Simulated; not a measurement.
Consider the redistribution: `C[CH]([AlH2])[GeH3]` + `O[SiH2]S[SiH2]Cl` → `O[SiH2][S][GeH3]` + `C[CH]([AlH2])[SiH2]Cl`.

Calculated with an electronic-structure code (gas phase, PBE0-D4/def2-TZVP geometries, no zero-point term in ΔE). CCSD(T)/CBS is the MP2 limit (def2-TZVPP, def2-QZVPP) plus CCSD(T) − MP2 in def2-TZVPP, frozen cores. DFT in def2-TZVPP. For Ge outer-core shells are correlated without core-valence functions, which leaves a few kJ/mol of doubt a bond. Scalar relativity is left out up to krypton. One conformer a species, not always the lowest. Close contacts that the SMILES don't draw, and that count in the energies: Cl···Al 2.56 Å in `C[CH]([AlH2])[SiH2]Cl`.

(1) Is it downhill or uphill in electronic energy at CCSD(T)/CBS, and by how much? (Best estimate.)

(2) What do these levels give: r2SCAN-D4, PBE0-D4, ωB97X-V, r2SCAN, CCSD/def2-TZVPP, MP2/CBS(def2)? (Best estimate.)

Largest T1 diagnostic among the species: 0.012.

Answers

(1) The calculation gave: Downhill: ΔE = -4.4 kcal/mol.

(2) The calculation gave: r2SCAN-D4 -6.1, PBE0-D4 -6.3, ωB97X-V -5.7, r2SCAN -6.1, CCSD/def2-TZVPP -4.7, MP2/CBS(def2) -4.1 kcal/mol.

In def2-TZVPP, CCSD(T) changes the Hartree–Fock value by −1.1 kcal/mol (the triples alone add −0.3 kcal/mol) and MP2 changes it by −0.9 kcal/mol.

Wall-clock times of runs on species here (10 to 13 atoms): PBE0-D4/def2-TZVPP single point (4 runs), 1.2 to 6.5 s each on 2 to 4 threads; CCSD(T)/def2-TZVPP single point (4 runs), 8 s to 3.9 min each on 2 to 4 threads, plus one NVIDIA H100 GPU for one of the runs. They ran on various AMD EPYC and Arm Neoverse processors. The hosts and some GPUs were shared, so the times are rough. The program was a development build.
